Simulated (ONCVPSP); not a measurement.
**plutonium (Pu): ONCV pseudisation with LDA (Perdew-Wang 92), scalar-relativistic reference atom.**

ONCVPSP 4.0.1 input, shortened (lines: element, Z, core and valence counts, functional; n l f; lmax; l rc ep ncon nbas qcut; lloc lpopt rc5 dvloc0; l nproj debl; icmod fcfact rcfact), LDA (Perdew-Wang 92), scalar-relativistic:

```
  Pu 94.00   13    4  -001012      upf
    1    0    2.00
    2    0    2.00
    2    1    6.00
    3    0    2.00
    3    1    6.00
    3    2   10.00
    4    0    2.00
    4    1    6.00
    4    2   10.00
    4    3   14.00
    5    0    2.00
    5    1    6.00
    5    2   10.00
    5    3    6.00
    6    0    2.00
    6    1    6.00
    7    0    2.00
    3
    0    2.65    0.00    3    7    5.40
    1    2.60    0.00    3    6    5.80
    2    2.00    0.24    5    8    4.10
    3    1.75    0.00    4    9   11.80
    4    4    1.25    0.00
    0    2    2.20
    1    2    3.40
    2    2    2.60
    3    2    3.90
    1    0.30    0.00
```

In the d channel the program set the typed energies aside and used 0.050, 2.650 Ha.

All-electron outer shells of the reference configuration (LDA (PZ), scalar-relativistic, ld1.x):

| shell | level (eV) | outermost node (bohr) | outermost maximum (bohr) |
| --- | --- | --- | --- |
| 6s | -49.25 | 0.75 | 1.29 |
| 6p | -22.54 | 0.85 | 1.56 |
| 7s | -4.04 | 1.69 | 3.43 |
| 5f | -2.13 | 0.42 | 0.99 |

What the tests gave:

- Cutoffs needed: 45 Ha and 52 Ha (the cutoffs (Ha) at which the residual kinetic energy of the hardest occupied pseudo-wave falls to 1 and 0.1 mHa per electron)
- Ghost test: ghosts flagged at negative energy: s at -7.7 eV; GHOST(+) flagged for p at 108.4 eV, d at 137.9 eV; a true bound ghost makes a file unfit for plane-wave use
- Configuration tests: 1 of 4 tests not solved or not reliable
- rms error of d²Exc/dni dnj: 5.87 mHa without and 1.30 mHa with the model core

Generation and tests took about 4.8 s on one core of a shared server CPU.
